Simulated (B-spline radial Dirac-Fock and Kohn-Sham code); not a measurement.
The L2-M45M45 Auger spectrum of Md²⁺

System: the Md²⁺ ion, configuration [Rn] 5f13.

The run's input, task.json:

```json
{"items": [{
  "Z": 101,
  "q": 2,
  "cfg": [[1, 0, 2], [2, 0, 2], [2, 1, 6], [3, 0, 2], [3, 1, 6], [3, 2, 10], [4, 0, 2], [4, 1, 6], [4, 2, 10], [4, 3, 14], [5, 0, 2], [5, 1, 6], [5, 2, 10], [5, 3, 13], [6, 0, 2], [6, 1, 6]],
  "A": 258,
  "rrms": 5.8921,
  "do": ["binding", "quiet", "double"]
}]}
```

Run with: `python xray_run.py task.json out`

Model: relaxed Dirac-Fock hole states (ΔSCF) with Breit and QED corrections and a finite nucleus. Program: a radial finite-basis atomic code. The two-hole levels come from diagonalising the Coulomb interaction among the jj configurations; intensities are independent-particle Coulomb rates. Kinetic energies are from the vacuum level. The model has no electron correlation. Open outer shells are spectators and are not coupled to the holes.

```csv
kinetic energy (eV),J,leading jj holes (weight),leading LS term (weight)
17491.9,0,M4M4 (1.00),³P0 (0.56)
17525.9,2,M4M4 (1.00),³F2 (0.65)
17787.1,4,M4M5 (1.00),¹G4 (0.83)
17788.1,1,M4M5 (1.00),³P1 (1.00)
17794.6,2,M4M5 (1.00),³P2 (0.51)
17808.6,3,M4M5 (1.00),³F3 (1.00)
18037.7,0,M5M5 (1.00),¹S0 (0.56)
18067.0,2,M5M5 (1.00),¹D2 (0.48)
18079.0,4,M5M5 (1.00),³F4 (0.83)
```

The intensity is shared as follows: 17787.1 eV 67.4 %, 17525.9 eV 18.0 %, 17808.6 eV 8.3 %, 17491.9 eV 1.7 %, 18067.0 eV 1.5 %, 17794.6 eV 1.3 %, 17788.1 eV 1.0 %, 18079.0 eV 0.7 %, 18037.7 eV 0.1 %.

The strongest line, by its leading LS label ¹G4, lies at 17787.1 eV. The mean weight of the leading component is 1.00 in jj and 0.71 in LS coupling, so jj labels describe these levels better.

Values without a named source are computed, but for edge energies of neutral atoms, which are taken from tables.
